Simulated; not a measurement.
SiHMe2Cl (C2H7ClSi), relaxed as a singlet with RKS r2SCAN-D4/def2-SVP, starting from the GFN2-xTB geometry. Force threshold 0.02 eV/Å.

Start:

Cartesian coordinates in Å:
```
Si -0.390 0.038 0.609
H -0.019 0.033 2.027
C 0.139 -1.580 -0.235
H -0.365 -2.437 0.203
H 1.208 -1.743 -0.138
H -0.097 -1.569 -1.296
C 0.367 1.535 -0.283
H 0.053 2.468 0.176
H 0.066 1.568 -1.327
H 1.451 1.502 -0.255
Cl -2.414 0.186 0.518
```

| step | energy (eV) | largest force component (eV/Å) | SCF passes |
| --- | --- | --- | --- |
| 1 | -22579.6922 | 1.327 | 26 |
| 2 | -22579.7688 | 0.369 | 27 |
| 3 | -22579.7757 | 0.075 | 29 |
| 4 | -22579.7765 | 0.011 | 29 |

Force components are those of the run's own axes.

End:

Cartesian coordinates in Å:
```
Si -0.3669 0.0356 0.5813
H -0.0027 0.0278 2.0285
C 0.1372 -1.5670 -0.2342
H -0.3501 -2.4284 0.2483
H 1.2290 -1.7077 -0.1662
H -0.1444 -1.5673 -1.2994
C 0.3699 1.5219 -0.2762
H 0.0359 2.4592 0.1952
H 0.0712 1.5469 -1.3364
H 1.4713 1.4875 -0.2292
Cl -2.4505 0.1914 0.4882
```

By distances, no bond broke or formed. The bond that changes most is Si1–Cl11, from 2.03 to 2.09 Å (atoms count from 1).

No frequencies were taken in this run, so the end may be a saddle point.

Hardware: 4 threads of Arm Neoverse V2 on a shared host. Wall time 7 s.
